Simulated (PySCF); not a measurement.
**How methods differ on the ionisation energy of Lr⁸⁷⁺**

Lr⁸⁷⁺ [Ne] 3s2 3p4 [3p1/2^2 3p3/2^2, M_J = 2] → Lr⁸⁸⁺ [Ne] 3s2 3p3 [3p1/2^2 3p3/2^1, M_J = 3/2], as a difference of total energies. All numbers are calculated (PySCF 2.14, the two-component X2C-1e Hamiltonian, in an even-tempered Gaussian basis (17 s from 39 bohr⁻², ratio 2.4; 15 p from 51 bohr⁻², ratio 2.4; 4 d from 170 bohr⁻², ratio 2.6; 4 f from 260 bohr⁻², ratio 2.6)). Correlated levels: 1s2 frozen; the 50 highest virtual spinors dropped. "Screened" scales the spin-orbit matrix elements by Boettger's factors to mimic the two-electron term; Breit and QED terms are absent.

```json
{"method": "GHF (spin-free)", "ionisation energy (eV)": "13548.7"}
{"method": "GMP2 (spin-free)", "ionisation energy (eV)": "13550.3"}
{"method": "GHF (screened spin-orbit)", "ionisation energy (eV)": "13101.1"}
{"method": "GMP2 (screened spin-orbit)", "ionisation energy (eV)": "13102.0"}
```

Breit and QED terms and the two-electron picture change are absent.

The spin-free rows relax to the high-spin LS determinant and lack the spin-orbit shift.

The labels give the starting determinants; with spin-orbit coupling the two ends relaxed to ⟨J²⟩ = 6.00, ⟨L²⟩ = 3.49, ⟨S²⟩ = 1.52 and ⟨J²⟩ = 3.75, ⟨L²⟩ = 2.77, ⟨S²⟩ = 1.56.

For comparison: 13090 ± 250 eV (theoretical estimate listed by NIST; NIST Atomic Spectra Database, ionization energies).
